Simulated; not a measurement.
Nudged elastic band run: F2H5OW

Input file:

```yaml
crystal:
  periodic: [false, false, false]
  atoms:
    - { symbol: W, position_ang: [-0.089582, 0.267229, 0.929708] }
    - { symbol: F, position_ang: [0.250981, -1.534232, 1.497493] }
    - { symbol: H, position_ang: [1.365248, 0.146931, 0.049964] }
    - { symbol: O, position_ang: [-0.423829, 1.823769, -0.144509] }
    - { symbol: H, position_ang: [0.267658, 2.377932, -0.537424] }
    - { symbol: H, position_ang: [-1.618585, -0.251962, 0.391561] }
    - { symbol: H, position_ang: [0.221479, -0.63705, -0.845527] }
    - { symbol: H, position_ang: [-0.582624, -0.726948, -0.748269] }
    - { symbol: F, position_ang: [-0.025046, 1.031431, 2.617003] }
magnetization:
  spin_polarized: true
  initial_magnetization: 1
basis:
  gaussian: { orbitals: def2-SVP }
hamiltonian:
  xc: b3lyp
neb:
  order_check: false
  images: 5
  f_tol: 0.05
  max_iterations: 60
  final_atoms:
    - { symbol: W, position_ang: [-0.04676133, 0.27153613, 0.93189132] }
    - { symbol: F, position_ang: [0.25349255, -1.54346442, 1.47712873] }
    - { symbol: H, position_ang: [1.33640374, 0.09090698, -0.04737623] }
    - { symbol: O, position_ang: [-0.40345507, 1.83327727, -0.12643704] }
    - { symbol: H, position_ang: [0.27127429, 2.35956884, -0.58179464] }
    - { symbol: H, position_ang: [-0.6946672, -0.70967202, -0.70052894] }
    - { symbol: H, position_ang: [-1.62852064, -0.20091375, 0.51079922] }
    - { symbol: H, position_ang: [0.10311544, -0.64712625, -0.85551314] }
    - { symbol: F, position_ang: [0.17481823, 1.04298723, 2.60183071] }
  initial_path:
    images:
      - { positions_ang: [[-0.089582, 0.267229, 0.929708], [0.250981, -1.534232, 1.497493], [1.365248, 0.146931, 0.049964], [-0.423829, 1.823769, -0.144509], [0.267658, 2.377932, -0.537424], [-1.618585, -0.251962, 0.391561], [0.221479, -0.63705, -0.845527], [-0.582624, -0.726948, -0.748269], [-0.025046, 1.031431, 2.617003]] }
      - { positions_ang: [[-0.07188193, 0.17722867, 0.61875136], [0.2145572, -1.02119018, 1.69474545], [1.46913813, 0.08451833, -0.01633695], [-0.28085232, 1.86143036, -0.10094217], [-0.0481564, 2.34696167, -0.58139387], [-1.66235066, -0.156387, 0.30857901], [0.12320298, -0.99881698, -0.56159222], [-0.44922568, -0.48764879, -1.07116173], [0.07126867, 0.69100393, 2.91935111]] }
      - { positions_ang: [[-0.05418186, 0.08722833, 0.30779473], [0.17813341, -0.50814836, 1.8919979], [1.57302826, 0.02210567, -0.0826379], [-0.13787564, 1.89909172, -0.05737533], [-0.3639708, 2.31599134, -0.62536374], [-1.70611632, -0.060812, 0.22559703], [0.02492697, -1.36058396, -0.27765744], [-0.31582736, -0.24834959, -1.39405446], [0.16758334, 0.35057685, 3.22169922]] }
      - { positions_ang: [[-0.03648179, -0.002772, -0.00316191], [0.14170961, 0.00489346, 2.08925035], [1.6769184, -0.040307, -0.14893885], [0.00510104, 1.93675307, -0.0138085], [-0.6797852, 2.28502101, -0.66933362], [-1.74988198, 0.03476299, 0.14261504], [-0.07334905, -1.72235094, 0.00627734], [-0.18242904, -0.00905038, -1.71694719], [0.26389801, 0.01014978, 3.52404733]] }
      - { positions_ang: [[-0.03990831, 0.08866404, 0.3085225], [0.17897059, -0.51122583, 1.88520981], [1.56341351, 0.00343099, -0.11508464], [-0.13108433, 1.90226114, -0.05135135], [-0.36276537, 2.30987029, -0.64015396], [-1.39814372, -0.21338201, -0.13843295], [-0.59173958, -1.21520521, 0.1744513], [-0.08724755, -0.22174234, -1.4298025], [0.23420475, 0.35442893, 3.21664179]] }
      - { positions_ang: [[-0.04333482, 0.18010009, 0.62020691], [0.21623157, -1.02734513, 1.68116927], [1.44990863, 0.04716899, -0.08123044], [-0.2672697, 1.8677692, -0.08889419], [-0.04574554, 2.33471956, -0.6109743], [-1.04640546, -0.46152702, -0.41948095], [-1.11013011, -0.70805948, 0.34262526], [0.00793395, -0.43443429, -1.14265782], [0.20451149, 0.69870808, 2.90923625]] }
      - { positions_ang: [[-0.04676133, 0.27153613, 0.93189132], [0.25349255, -1.54346442, 1.47712873], [1.33640374, 0.09090698, -0.04737623], [-0.40345507, 1.83327727, -0.12643704], [0.27127429, 2.35956884, -0.58179464], [-0.6946672, -0.70967202, -0.70052894], [-1.62852064, -0.20091375, 0.51079922], [0.10311544, -0.64712625, -0.85551314], [0.17481823, 1.04298723, 2.60183071]] }
```

Command:

```bash
$ dft run input.yaml --threads 4 --pin off --max-ram 5120MiB --backend cpu --events-out ev --progress --plain --runs-dir out
```

Output, in part (warnings, iteration lines):

```
NEB end point (image 0): max|allowed force component| = 2.208e-2 eV/Å (the criterion of neb.relax_end_points is 1.000e-2)
NEB end point (image 6): max|allowed force component| = 3.209e-2 eV/Å (the criterion of neb.relax_end_points is 1.000e-2)
NEB iter   1: max|band force component| = 2.179e1 eV/Å  barrier→ = 11.3935 eV  barrier← = 11.3934 eV  Δτ_max = 0.1951 Å  (786 SCF iters)
NEB iter   2: max|band force component| = 9.547e0 eV/Å  barrier→ = 9.0555 eV  barrier← = 9.0554 eV  Δτ_max = 0.2000 Å  (284 SCF iters)
NEB iter   3: max|band force component| = 4.684e0 eV/Å  barrier→ = 7.0589 eV  barrier← = 7.0588 eV  Δτ_max = 0.2000 Å  (245 SCF iters)
NEB iter   4: max|band force component| = 4.315e0 eV/Å  barrier→ = 5.9055 eV  barrier← = 5.9054 eV  Δτ_max = 0.2000 Å  (254 SCF iters)
NEB iter   5: max|band force component| = 2.403e0 eV/Å  barrier→ = 5.2345 eV  barrier← = 5.2344 eV  Δτ_max = 0.2000 Å  (243 SCF iters)
NEB iter   6: max|band force component| = 1.063e0 eV/Å  barrier→ = 4.8417 eV  barrier← = 4.8416 eV  Δτ_max = 0.2000 Å  (265 SCF iters)
NEB iter   7: max|band force component| = 1.862e0 eV/Å  barrier→ = 4.6628 eV  barrier← = 4.6627 eV  Δτ_max = 0.1002 Å  (251 SCF iters)
NEB iter   8: max|band force component| = 1.066e0 eV/Å  barrier→ = 4.5312 eV  barrier← = 4.5311 eV  Δτ_max = 0.1019 Å  (243 SCF iters)
NEB iter   9: max|band force component| = 7.791e-1 eV/Å  barrier→ = 4.4199 eV  barrier← = 4.4199 eV  Δτ_max = 0.1008 Å  (253 SCF iters)
NEB iter  10: max|band force component| = 5.815e-1 eV/Å  barrier→ = 4.3463 eV  barrier← = 4.3462 eV  Δτ_max = 0.1006 Å  (256 SCF iters)
NEB iter  11: max|band force component| = 6.858e-1 eV/Å  barrier→ = 4.3198 eV  barrier← = 4.3197 eV  Δτ_max = 0.1007 Å  (284 SCF iters)
NEB iter  12: max|band force component| = 1.913e0 eV/Å  barrier→ = 4.3341 eV  barrier← = 4.3340 eV  Δτ_max = 0.0502 Å  (264 SCF iters)
NEB iter  13: max|band force component| = 8.427e-1 eV/Å  barrier→ = 4.3384 eV  barrier← = 4.3384 eV  Δτ_max = 0.1021 Å  (288 SCF iters)
NEB iter  14: max|band force component| = 1.845e0 eV/Å  barrier→ = 4.3641 eV  barrier← = 4.3640 eV  Δτ_max = 0.0503 Å  (266 SCF iters)
NEB iter  15: max|band force component| = 2.197e0 eV/Å  barrier→ = 4.3635 eV  barrier← = 4.3634 eV  Δτ_max = 0.1014 Å  (314 SCF iters)
NEB iter  16: max|band force component| = 2.097e0 eV/Å  barrier→ = 4.3528 eV  barrier← = 4.3527 eV  Δτ_max = 0.2000 Å  (269 SCF iters)
NEB iter  17: max|band force component| = 2.092e0 eV/Å  barrier→ = 4.4342 eV  barrier← = 4.4341 eV  Δτ_max = 0.1982 Å  (314 SCF iters)
NEB iter  18: max|band force component| = 3.364e0 eV/Å  barrier→ = 4.6027 eV  barrier← = 4.6027 eV  Δτ_max = 0.1005 Å  (247 SCF iters)
NEB iter  19: max|band force component| = 1.777e0 eV/Å  barrier→ = 4.6161 eV  barrier← = 4.6160 eV  Δτ_max = 0.2000 Å  (223 SCF iters)
NEB iter  20: max|band force component| = 4.549e0 eV/Å  barrier→ = 4.6016 eV  barrier← = 4.6015 eV  Δτ_max = 0.1007 Å  (239 SCF iters)
NEB iter  21: max|band force component| = 1.078e0 eV/Å  barrier→ = 4.5035 eV  barrier← = 4.5034 eV  Δτ_max = 0.2000 Å  (225 SCF iters)
NEB iter  22: max|band force component| = 1.954e0 eV/Å  barrier→ = 4.3439 eV  barrier← = 4.3438 eV  Δτ_max = 0.1008 Å  (233 SCF iters)
NEB iter  23: max|band force component| = 1.277e0 eV/Å  barrier→ = 4.3292 eV  barrier← = 4.3292 eV  Δτ_max = 0.2000 Å  (230 SCF iters)
NEB iter  24: max|band force component| = 2.125e0 eV/Å  barrier→ = 3.9684 eV  barrier← = 3.9683 eV  Δτ_max = 0.0992 Å  (239 SCF iters)
NEB iter  25: max|band force component| = 4.524e0 eV/Å  barrier→ = 3.4798 eV  barrier← = 3.4797 eV  Δτ_max = 0.0999 Å  (243 SCF iters)
NEB iter  26: max|band force component| = 3.521e0 eV/Å  barrier→ = 2.9629 eV  barrier← = 2.9628 eV  Δτ_max = 0.1998 Å  (219 SCF iters)
NEB iter  27: max|band force component| = 2.330e0 eV/Å  barrier→ = 1.7272 eV  barrier← = 1.7271 eV  Δτ_max = 0.1984 Å  (216 SCF iters)
NEB iter  28: max|band force component| = 6.154e0 eV/Å  barrier→ = 1.7925 eV  barrier← = 1.7925 eV  Δτ_max = 0.1007 Å  (212 SCF iters)
NEB iter  29: max|band force component| = 1.236e0 eV/Å  barrier→ = 1.2531 eV  barrier← = 1.2530 eV  Δτ_max = 0.1995 Å  (198 SCF iters)
NEB iter  30: max|band force component| = 4.045e0 eV/Å  barrier→ = 1.1264 eV  barrier← = 1.1264 eV  Δτ_max = 0.1017 Å  (202 SCF iters)
NEB iter  31: max|band force component| = 9.868e-1 eV/Å  barrier→ = 1.0324 eV  barrier← = 1.0323 eV  Δτ_max = 0.2000 Å  (197 SCF iters)
NEB iter  32: max|band force component| = 7.662e-1 eV/Å  barrier→ = 0.8596 eV  barrier← = 0.8595 eV  Δτ_max = 0.2000 Å  (211 SCF iters)
NEB iter  33: max|band force component| = 9.143e-1 eV/Å  barrier→ = 0.7415 eV  barrier← = 0.7414 eV  Δτ_max = 0.1000 Å  (212 SCF iters)
NEB iter  34: max|band force component| = 5.704e-1 eV/Å  barrier→ = 0.6090 eV  barrier← = 0.6089 eV  Δτ_max = 0.1937 Å  (199 SCF iters)
NEB iter  35: max|band force component| = 4.572e-1 eV/Å  barrier→ = 0.4695 eV  barrier← = 0.4694 eV  CI = image 3  Δτ_max = 0.2000 Å  (202 SCF iters)
NEB iter  36: max|band force component| = 5.329e-1 eV/Å  barrier→ = 0.3806 eV  barrier← = 0.3805 eV  CI = image 4  Δτ_max = 0.2000 Å  (204 SCF iters)
NEB iter  37: max|band force component| = 8.761e-1 eV/Å  barrier→ = 0.4919 eV  barrier← = 0.4918 eV  CI = image 4  Δτ_max = 0.1004 Å  (216 SCF iters)
NEB iter  38: max|band force component| = 5.720e-1 eV/Å  barrier→ = 0.5280 eV  barrier← = 0.5280 eV  CI = image 4  Δτ_max = 0.1996 Å  (204 SCF iters)
NEB iter  39: max|band force component| = 8.522e-1 eV/Å  barrier→ = 0.5672 eV  barrier← = 0.5672 eV  CI = image 4  Δτ_max = 0.2000 Å  (204 SCF iters)
NEB iter  40: max|band force component| = 8.083e-1 eV/Å  barrier→ = 0.4294 eV  barrier← = 0.4294 eV  CI = image 4  Δτ_max = 0.2000 Å  (204 SCF iters)
NEB iter  41: max|band force component| = 6.339e-1 eV/Å  barrier→ = 0.3529 eV  barrier← = 0.3528 eV  CI = image 3  Δτ_max = 0.2000 Å  (208 SCF iters)
NEB iter  42: max|band force component| = 8.987e-1 eV/Å  barrier→ = 0.3452 eV  barrier← = 0.3452 eV  CI = image 5  Δτ_max = 0.2000 Å  (212 SCF iters)
NEB iter  43: max|band force component| = 1.508e0 eV/Å  barrier→ = 0.5732 eV  barrier← = 0.5731 eV  CI = image 2  Δτ_max = 0.1017 Å  (217 SCF iters)
NEB iter  44: max|band force component| = 1.290e0 eV/Å  barrier→ = 0.4769 eV  barrier← = 0.4769 eV  CI = image 2  Δτ_max = 0.1011 Å  (204 SCF iters)
NEB iter  45: max|band force component| = 1.065e0 eV/Å  barrier→ = 0.4109 eV  barrier← = 0.4108 eV  CI = image 2  Δτ_max = 0.1016 Å  (200 SCF iters)
NEB iter  46: max|band force component| = 6.784e-1 eV/Å  barrier→ = 0.3404 eV  barrier← = 0.3404 eV  CI = image 2  Δτ_max = 0.2000 Å  (209 SCF iters)
NEB iter  47: max|band force component| = 2.042e0 eV/Å  barrier→ = 0.3243 eV  barrier← = 0.3242 eV  CI = image 5  Δτ_max = 0.2000 Å  (209 SCF iters)
NEB iter  48: max|band force component| = 2.027e0 eV/Å  barrier→ = 0.3414 eV  barrier← = 0.3414 eV  CI = image 5  Δτ_max = 0.1991 Å  (202 SCF iters)
NEB iter  49: max|band force component| = 1.665e0 eV/Å  barrier→ = 0.3833 eV  barrier← = 0.3832 eV  CI = image 1  Δτ_max = 0.2000 Å  (208 SCF iters)
NEB iter  50: max|band force component| = 2.069e0 eV/Å  barrier→ = 0.4003 eV  barrier← = 0.4002 eV  CI = image 2  Δτ_max = 0.1982 Å  (220 SCF iters)
NEB iter  51: max|band force component| = 2.511e0 eV/Å  barrier→ = 0.3642 eV  barrier← = 0.3642 eV  CI = image 1  Δτ_max = 0.2000 Å  (203 SCF iters)
NEB iter  52: max|band force component| = 2.543e0 eV/Å  barrier→ = 0.3037 eV  barrier← = 0.3036 eV  CI = image 4  Δτ_max = 0.1989 Å  (207 SCF iters)
NEB iter  53: max|band force component| = 1.438e0 eV/Å  barrier→ = 0.4831 eV  barrier← = 0.4831 eV  CI = image 1  Δτ_max = 0.1919 Å  (206 SCF iters)
NEB iter  54: max|band force component| = 2.845e0 eV/Å  barrier→ = 0.3174 eV  barrier← = 0.3174 eV  CI = image 4  Δτ_max = 0.1923 Å  (198 SCF iters)
NEB iter  55: max|band force component| = 1.544e0 eV/Å  barrier→ = 0.5663 eV  barrier← = 0.5662 eV  CI = image 1  Δτ_max = 0.1870 Å  (204 SCF iters)
NEB iter  56: max|band force component| = 1.085e0 eV/Å  barrier→ = 0.3983 eV  barrier← = 0.3982 eV  CI = image 1  Δτ_max = 0.1734 Å  (205 SCF iters)
NEB iter  57: max|band force component| = 5.562e-1 eV/Å  barrier→ = 0.3979 eV  barrier← = 0.3979 eV  CI = image 1  Δτ_max = 0.2000 Å  (207 SCF iters)
NEB iter  58: max|band force component| = 3.306e-1 eV/Å  barrier→ = 0.4480 eV  barrier← = 0.4480 eV  CI = image 1  Δτ_max = 0.2000 Å  (211 SCF iters)
NEB iter  59: max|band force component| = 2.609e0 eV/Å  barrier→ = 0.4475 eV  barrier← = 0.4475 eV  CI = image 4  Δτ_max = 0.1001 Å  (211 SCF iters)
NEB iter  60: max|band force component| = 2.397e0 eV/Å  barrier→ = 0.4530 eV  barrier← = 0.4529 eV  CI = image 4  Δτ_max = 0.1978 Å  (204 SCF iters)
Error: NEB band did not converge after 60 iterations: max|band force component| = 2.40e0 eV/Å (threshold 5.0e-2); raise `neb.max_iterations` in a new run, which can start from the last band evaluated (`neb.initial_path`, with `crystal.atoms` and `neb.final_atoms` set to its first and last images), …
```

The run ended unconverged. The band didn't meet its force threshold, so its energies are provisional: the largest band force was still 2.40 eV/Å, and over the last iterations the top stayed at 0.45 eV. Neighbouring images lie up to 3.3 Å apart, so the band is torn or far too coarse.

Final band (atoms are numbered from 1 in the order of the input):

```
image  path coordinate (Å)  energy (kcal/mol)  H7–H8 (Å)  H6–H8 (Å)
    0                 0.00                0.0       0.81       1.61
    1                 3.30               10.2       0.77       2.73
    2                 5.57                3.7       0.76       2.97
    3                 7.84                0.4       0.82       2.32
    4                10.11               10.4       1.23       2.75
    5                12.41                5.7       2.61       1.93
    6                14.70                0.0       2.25       0.82
```

Run time: 13 min on 4 threads of Arm Neoverse V1, with other jobs on the host, peak memory 0.38 GiB.
